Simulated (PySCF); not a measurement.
## Electron correlation in Rf⁷⁹⁺ (rutherfordium, charge +79)

Starting occupation: [Ar] 3d7, 3d3/2 with m_j = -3/2, -1/2, +1/2, +3/2, 3d5/2 with m_j = +1/2, +3/2, +5/2. All numbers are calculated (PySCF 2.14, X2C-1e with screened-nucleus spin-orbit coupling, Gaussian nucleus, in an uncontracted even-tempered set (15 s from 32 bohr⁻², ratio 2.8; 13 p from 42 bohr⁻², ratio 2.8; 8 d from 42 bohr⁻², ratio 2.8; 3 f from 140 bohr⁻², ratio 3)). Frozen: [Ne]; 15 electrons correlated; the 70 highest virtual spinors left out.

MP2 pair energies summed by pair of shells (mhartree):

```json
{"pair": "3d3/2-3d5/2", "energy": "-93.03", "share (%)": "17.0"}
{"pair": "3d3/2-3p3/2", "energy": "-86.09", "share (%)": "15.7"}
{"pair": "3d5/2-3p3/2", "energy": "-82.15", "share (%)": "15.0"}
{"pair": "3d3/2-3d3/2", "energy": "-58.48", "share (%)": "10.7"}
{"pair": "3p3/2-3p3/2", "energy": "-42.59", "share (%)": "7.8"}
{"pair": "3p1/2-3p3/2", "energy": "-31.23", "share (%)": "5.7"}
{"pair": "3p3/2-3s1/2", "energy": "-25.47", "share (%)": "4.7"}
{"pair": "3d3/2-3p1/2", "energy": "-24.48", "share (%)": "4.5"}
{"pair": "3d3/2-3s1/2", "energy": "-23.59", "share (%)": "4.3"}
{"pair": "3d5/2-3d5/2", "energy": "-19.95", "share (%)": "3.6"}
{"pair": "3d5/2-3p1/2", "energy": "-18.13", "share (%)": "3.3"}
{"pair": "3d5/2-3s1/2", "energy": "-16.13", "share (%)": "2.9"}
{"pair": "3p1/2-3s1/2", "energy": "-13.23", "share (%)": "2.4"}
{"pair": "3p1/2-3p1/2", "energy": "-7.47", "share (%)": "1.4"}
{"pair": "3s1/2-3s1/2", "energy": "-5.62", "share (%)": "1.0"}
```

Total MP2 correlation energy: -547.64 mhartree.

At this charge the one-electron X2C treatment keeps the bare 1/r₁₂, with no two-electron picture change or Breit term. The effect here is smaller than on the frozen 1s shell.

Run time: the PySCF run behind this needed 0.55 s of wall time on one thread of Intel Xeon 6975P-C. The host was shared with other jobs, which can slow a run. Work shared with other runs, such as the integrals, isn't counted.
